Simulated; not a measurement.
# CHGaPZn: structure from calculated spectroscopic constants

These gas-phase data were calculated for one isomer of CHGaPZn at PBE0-D3(BJ)/def2-SVP (harmonic, unscaled wavenumbers; equilibrium rotational constants with average atomic masses):

* rotational constants: 3.826, 1.572, 1.114 GHz
* all wavenumbers above 1500 cm⁻¹: 3096

Candidates:

(1) `[CH]1=[P][Zn][Ga]1`, a doublet
(2) `[CH]1=[P][Ga][Zn]1`, a doublet

Problem. Which structure fits? Where the bands don't settle it, estimate the moments of inertia from typical bond lengths.

Solution. Candidate (2). The rotational constants decide: (1) would give 3.044, 1.806, 1.133 GHz.

The same quantities for all candidates:

```
     rotational constants (GHz)  wavenumbers above 1500 cm⁻¹  E above the lowest, PBE0-D3(BJ)/def2-SVP (kcal/mol)
(1)         3.044, 1.806, 1.133                         3107                                                  0.0
(2)         3.826, 1.572, 1.114                         3098                                                  1.4
```

Open shells are spin-unrestricted. Programs: an electronic-structure code.

Timing: 4 timed runs behind this (inputs of 5 atoms) took 44 s to 2 min of wall time each, on 2 threads of Intel Xeon Platinum 8259CL (Skylake/Cascade Lake). Launch command: `dft run input.yaml --threads 2 --pin off --max-ram 4350MiB --events-out events.jsonl --progress --plain --runs-dir runs`. The hosts were shared, and the program was a development build.
